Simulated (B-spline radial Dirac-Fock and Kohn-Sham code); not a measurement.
Model: relaxed Dirac-Fock hole states (ΔSCF) with Breit and QED corrections and a finite nucleus. Program: a radial finite-basis atomic code. Free neutral atoms.

Q: Order these X-ray lines by photon energy, lowest first.
A. Bi Kβ2''
B. Fm Kβ3
C. At Kβ2''
D. Pu Kβ1
E. Es Kβ2''
F. Md Kβ2''

A: A (89708.9 eV), C (94813.6 eV), D (117207.7 eV), B (135134.2 eV), E (136699.2 eV), F (143695.6 eV).

Values without a named source are computed, but for edge energies of neutral atoms, which are taken from tables.
